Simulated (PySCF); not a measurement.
Species: C7H9F2P.
Bonds: C1–C2, C2–C3, C3–F4, C3–C5 (double), C5–C6, C5–P7, P7–C8, P7–C9, C9–F10, C2–C9 (double). Hydrogens: H11, H12, H13 on C1; H14, H15, H16 on C6; H17, H18, H19 on C8.

The same species was optimised twice, with GFN2-xTB and with PBE0-D3(BJ)/def2-SVP (PySCF), and the same property calculations (PySCF, gas phase) were run on both structures.

| coordinate | GFN2-xTB | PBE0-D3(BJ)/def2-SVP | change |
| --- | --- | --- | --- |
| C9–F10 (Å) | 1.346 | 1.330 | -0.016 |
| C3–F4 (Å) | 1.349 | 1.334 | -0.015 |
| C2–C3 (Å) | 1.451 | 1.461 | +0.010 |
| C3–C5 (Å) | 1.344 | 1.352 | +0.008 |
| C5–P7 (Å) | 1.826 | 1.819 | -0.007 |
| C2–C9 (Å) | 1.345 | 1.351 | +0.006 |
| P7–C8 (Å) | 1.856 | 1.852 | -0.004 |
| C5–C6 (Å) | 1.491 | 1.490 | -0.001 |
| P7–C9 (Å) | 1.821 | 1.821 | 0.000 |
| C1–C2 (Å) | 1.489 | 1.489 | 0.000 |
| C5–P7–C8 (°) | 100.5 | 103.1 | +2.6 |
| C8–P7–C9 (°) | 99.6 | 101.9 | +2.3 |
| C5–P7–C9 (°) | 88.1 | 89.5 | +1.4 |
| C3–C5–P7 (°) | 109.4 | 108.2 | -1.2 |
| C2–C3–F4 (°) | 118.7 | 117.6 | -1.1 |
| C6–C5–P7 (°) | 123.9 | 125.0 | +1.1 |
| C2–C3–C5 (°) | 117.9 | 118.7 | +0.8 |
| C2–C9–P7 (°) | 114.2 | 113.4 | -0.8 |

Rotational constants: A = 1272, B = 1237, C = 687.8 MHz (GFN2-xTB) against A = 1259, B = 1243, C = 680.5 MHz (PBE0-D3(BJ)/def2-SVP). Point groups within 0.08 Å: C1 and C1. Atoms that the bonding makes alike are paired by their places after alignment.

On the GFN2-xTB structure: HOMO (eV) -6.31 [PBE0/pcSseg-1]; LUMO (eV) -1.04 [PBE0/pcSseg-1]; dipole (D) 1.43 [PBE0/pcSseg-1]; GIAO shielding of C1 (ppm) 176.0 [PBE0/pcSseg-1]; GIAO shielding of C2 (ppm) 60.7 [PBE0/pcSseg-1]; GIAO shielding of C3 (ppm) 22.0 [PBE0/pcSseg-1]; GIAO shielding of F4 (ppm) 292.5 [PBE0/pcSseg-1]; GIAO shielding of C5 (ppm) 67.8 [PBE0/pcSseg-1]; GIAO shielding of C6 (ppm) 175.7 [PBE0/pcSseg-1]; GIAO shielding of P7 (ppm) 366.3 [PBE0/pcSseg-1]; GIAO shielding of C8 (ppm) 173.7 [PBE0/pcSseg-1].

Task: What do these properties become on the PBE0-D3(BJ)/def2-SVP structure?

Result: 
| property | level | on GFN2-xTB | on PBE0-D3(BJ)/def2-SVP | change |
| --- | --- | --- | --- | --- |
| HOMO (eV) | PBE0/pcSseg-1 | -6.31 | -6.28 | +0.03 |
| LUMO (eV) | PBE0/pcSseg-1 | -1.04 | -1.02 | +0.02 |
| dipole (D) | PBE0/pcSseg-1 | 1.43 | 1.41 | -0.02 |
| energy, GFN2-xTB geometry as zero (kcal/mol) | PBE0/pcSseg-1 | 0.0 | -0.6 | -0.6 |
| GIAO shielding of C1 (ppm) | PBE0/pcSseg-1 | 176.0 | 174.6 | -1.4 |
| GIAO shielding of C2 (ppm) | PBE0/pcSseg-1 | 60.7 | 60.5 | -0.2 |
| GIAO shielding of C3 (ppm) | PBE0/pcSseg-1 | 22.0 | 22.0 | 0.0 |
| GIAO shielding of F4 (ppm) | PBE0/pcSseg-1 | 292.5 | 290.6 | -1.9 |
| GIAO shielding of C5 (ppm) | PBE0/pcSseg-1 | 67.8 | 72.2 | +4.4 |
| GIAO shielding of C6 (ppm) | PBE0/pcSseg-1 | 175.7 | 174.5 | -1.2 |
| GIAO shielding of P7 (ppm) | PBE0/pcSseg-1 | 366.3 | 359.0 | -7.3 |
| GIAO shielding of C8 (ppm) | PBE0/pcSseg-1 | 173.7 | 173.0 | -0.7 |

The heavy atoms differ by 0.039 Å rms after alignment (one structure mirrored). Among bonds between heavy atoms C3–F4 and C9–F10 change most and about equally (-0.016 to -0.015 Å). Changes are differences of the printed values. Neither structure is proved a minimum here.

Wall time of the runs with 19 atoms in the input: PBE0/pcSseg-1 NMR shielding (2 runs), 51 s to 2 min each; PBE0-D3(BJ)/def2-SVP geometry optimisation, 2.3 min. They ran on one thread of Arm Neoverse V2 (where recorded). This isn't a like-for-like benchmark. Some hosts were shared, so the times are rough.
